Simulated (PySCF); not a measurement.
## Ionisation energy of Bh⁸⁰⁺ by level of theory

Bh⁸⁰⁺ [Ar] 3d9 [3d3/2^4 3d5/2^5, M_J = 5/2] → Bh⁸¹⁺ [Ar] 3d8 [3d3/2^4 3d5/2^4, M_J = 4], as a difference of total energies. Computed with PySCF 2.14 in an uncontracted even-tempered set (14 s from 33 bohr⁻², ratio 2.8; 13 p from 43 bohr⁻², ratio 2.8; 8 d from 43 bohr⁻², ratio 2.8; 3 f from 150 bohr⁻², ratio 3), with the two-component X2C-1e Hamiltonian. Correlated levels: [Ne] frozen; the 58 highest virtual spinors dropped. "Screened" scales the spin-orbit matrix elements by Boettger's factors to mimic the two-electron term; Breit and QED terms are absent.

```csv
method,ionisation energy (eV)
GHF (spin-free),11292.8
GMP2 (spin-free),11294.3
GHF (screened spin-orbit),11137.6
GMP2 (screened spin-orbit),11139.1
```

Breit and QED terms and the two-electron picture change are absent.

The spin-free rows relax to the high-spin LS determinant and lack the spin-orbit shift.

The labels give the starting determinants; with spin-orbit coupling the two ends relaxed to ⟨J²⟩ = 8.75, ⟨L²⟩ = 6.36, ⟨S²⟩ = 1.11 and ⟨J²⟩ = 20.00, ⟨L²⟩ = 13.78, ⟨S²⟩ = 2.00.

For comparison: 11130 ± 150 eV (theoretical estimate listed by NIST; NIST Atomic Spectra Database, ionization energies).
